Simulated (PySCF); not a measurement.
## Computed structure and properties of [Ac(MeCN)]3+

System: [Ac(MeCN)]3+ (singlet); start: template (C3v). Method: PySCF 2.14.0, RKS PBE0, Ac Stuttgart RSC 1997 with ECP60, N def2-SVP, C def2-SVP, H def2-SVP; non-relativistic Hamiltonian with scalar-relativistic core potentials where named; density fitting; no spin-orbit coupling.

Input of the relaxation:

```python
mol = gto.M(atom='''
Ac     0.00001     0.00000    -0.61152
N     -0.00003    -0.00000     2.05848
C     -0.00005    -0.00000     3.21848
C     -0.00007    -0.00000     4.67848
H     -1.02775     0.00001     5.04176
H      0.51375    -0.89000     5.04179
H      0.51377     0.88999     5.04179''',
    basis={'Ac': 'Stuttgart RSC 1997', 'N': 'def2-SVP', 'C': 'def2-SVP', 'H': 'def2-SVP'},
    ecp={'Ac': 'Stuttgart RSC 1997'},
    charge=3, spin=0)
mf = dft.RKS(mol, xc='PBE0')
mf.grids.atom_grid = (50, 194)  # f atoms: unpruned, at least (60, 302)
mf = mf.density_fit()  # fitting sets: Ac AutoAux, N def2-universal-JKFIT, C def2-universal-JKFIT, H def2-universal-JKFIT
mf.conv_tol = 1e-08; mf.max_cycle = 55
mf.kernel(dm0)  # dm0: converged density of the start geometry
# quasi-Newton relaxation in Cartesian coordinates to a largest gradient under 0.00045 Eh/bohr, steps kept in the point group
```

Run from Python with OMP_NUM_THREADS=4; the lines above give its settings. Where DIIS fails, smearing, a level shift and second-order steps follow.
It took 48 s on 4 threads of Arm Neoverse N1, on a shared host, from the converged density of the start.

Course of the relaxation:

```tsv
step	energy above end (eV)	largest force component within the symmetry (eV/Å)
0	0.4938	3.614
1	0.2356	1.858
2	0.0207	1.292
3	0.0019	0.289
4	0.0000	0.041
5	0.0000	0.013
```

Relaxed geometry (C3v):

```xyz
7

Ac    0.0000    0.0000   -0.3311
N     0.0000    0.0000    2.0211
C    -0.0001    0.0000    3.2020
C    -0.0001    0.0000    4.6117
H    -1.0464    0.0000    4.9885
H     0.5231   -0.9062    4.9885
H     0.5231    0.9061    4.9885
```

```csv
contact,Å
Ac1–N2 (MeCN),2.352
```

On the finer grid (75, 302):

```
HOMO                                                          : -23.30 eV
LUMO                                                          : -16.78 eV
Dipole about the centre of mass                               : 6.59 D
Set of Mulliken populations of Ac1 outside the core potential : s 4.06, p 12.01, d 10.35, f 0.12
D3(BJ) dispersion energy (not in the energies)                : -0.146 eV
```

| atom | Mulliken (e) | Löwdin (e) | spin (e) |
| --- | --- | --- | --- |
| Ac1 | 2.45 | 2.24 | 0.00 |
| N2 | -0.28 | -0.11 | 0.00 |
| C3 | 0.16 | 0.40 | 0.00 |
| C4 | -0.03 | -0.02 | 0.00 |
| H5 | 0.23 | 0.16 | 0.00 |
| H6 | 0.23 | 0.16 | 0.00 |
| H7 | 0.23 | 0.16 | 0.00 |

A rough frequency check found all modes real, so this is a minimum.

Taking off one MeCN (charge 0, singlet; the rest: singlet) in vacuum, both parts rigid, costs 6.05 eV; the small basis without counterpoise inflates it. Parting with an electron moved from the ligand to the metal can be far cheaper, even downhill.

Rigid scan of MeCN along the line from its metal:

(distance to N2 (Å), energy (eV)): (2.05, 0.873), (2.15, 0.340), (2.25, 0.074), (2.35, 0.000), (2.45, 0.058), (2.55, 0.206), (2.75, 0.650)

One start shape was tried, so this needn't be the lowest isomer.
